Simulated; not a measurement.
Task: Species: Bk XXXV. Configuration: [Kr] 4d10 4f14 5s2 5p1 (the NIST ground configuration). All-electron calculation, scalar-relativistic Kohn-Sham, PBE, spin-unpolarised, spherical densities, point nucleus. Program: a radial shooting solver on a logarithmic mesh with Libxc functionals. Some entries of the table are withheld. Estimate them.

orbital  occ.  eigenvalue (eV)  <r^2> (bohr^2)
1s          2        -133456.4       0.0002237
2s          2        -26334.77        0.003319
2p          6        -21611.18             (1)
3s          2        -7530.303         0.02124
3p          6        -6235.183         0.02330
3d         10        -5214.713         0.01946
4s          2        -2711.145         0.09548
4p          6              (2)          0.1122
4d         10        -1892.103          0.1196
4f         14              (3)          0.1105
5s          2        -1306.474          0.3424
5p          1        -1147.835          0.4057
5d          0        -989.4682          0.4655
6s          0        -779.4275             (4)

Result: 
(1) 2p <r^2> (bohr^2): 0.003066
(2) 4p eigenvalue (eV): -2284.276
(3) 4f eigenvalue (eV): -1492.177
(4) 6s <r^2> (bohr^2): 0.9184

The run behind this took 0.14 s on one thread (processor not recorded).
